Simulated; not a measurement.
Consider the formal exchange of groups at a B–C bond: `C[BH][AlH2]` + `CO[SiH3]` → `CO[SiH2][BH][AlH2]` + CH₄.

Program: an electronic-structure code. Geometries: PBE0-D4/def2-TZVP. ΔE: electronic, gas phase. CCSD(T)/CBS adds triple-zeta CCSD(T) − MP2 to the extrapolated MP2 energy (def2 sets, frozen cores). This one scheme is used for every species. Functionals use def2-TZVPP. Each species was taken in one conformer, which may not be the lowest.

```csv
species,r2SCAN energy (Eh)
`C[BH][AlH2]`,-308.89119
`CO[SiH3]`,-406.41389
`CO[SiH2][BH][AlH2]`,-674.80472
CH₄,-40.50087
```

Q: Work out ΔE.

A: ΔE = (-674.80472) + (-40.50087) − (-308.89119) − (-406.41389) = -0.00051 Eh = -0.01 eV. CCSD(T)/CBS gives +0.02 eV.

Largest T1 diagnostic among the species: 0.013.

The D4 term adds −0.05 eV with B3LYP and −0.03 eV with PBE0; it sums over pairs of atoms, weighted by their polarisabilities, and B3LYP, whose exchange is more repulsive, gets the larger term. In def2-TZVPP, CCSD(T) changes the Hartree–Fock value by −0.12 eV (the triples alone add −0.02 eV) and MP2 changes it by −0.06 eV. From PBE to PBE0 (25 % exact exchange), in def2-TZVPP and without D4, ΔE moves by +0.04 eV.

B3LYP here is the variant with VWN-RPA as its local correlation; programs differ in this.

Wall times of runs on species here (5 to 13 atoms): PBE0-D4/def2-TZVPP single point (4 runs), 0.25 to 3.7 s each on 2 to 4 threads; PBE0-D4/def2-TZVP vibrational analysis (3 runs), 1.7 to 80 s each on 2 threads. They ran on AMD EPYC 9R45 or Arm Neoverse V1 (where recorded). Some hosts were shared with other jobs. The program was a development build.
